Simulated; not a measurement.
All-electron atom: neutral americium in [Rn] 5f7 7s2. All-electron calculation, Dirac Kohn-Sham, XLYP, spin-unpolarised, spherical densities, point nucleus; open shells are shared between the two j in proportion to 2j + 1. Program: a radial shooting solver on a logarithmic mesh with Libxc functionals.

Spin-orbit splittings of the eigenvalues, e(l+1/2) - e(l-1/2), with zeta = 2 splitting/(2l+1) and mean radii in bohr:

shell,occ.,splitting (eV),zeta (eV),<r> j=l-1/2,<r> j=l+1/2
2p,6,4501,3000,0.04331,0.05397
3p,6,1046,697.3,0.1314,0.1505
3d,10,208.1,83.23,0.1295,0.1351
4p,6,277.1,184.7,0.3014,0.3388
4d,10,50.35,20.14,0.3342,0.3452
4f,14,13.48,3.852,0.3314,0.3367
5p,6,68.20,45.47,0.6492,0.7291
5d,10,10.14,4.056,0.8090,0.8371
5f,7,1.150,0.3285,1.343,1.413
6p,6,10.59,7.063,1.558,1.828
6d,0,0.3976,0.1590,3.551,3.981
7p,0,0.4870,0.3246,5.751,6.976

The run behind this took 0.35 s on one thread (processor not recorded).
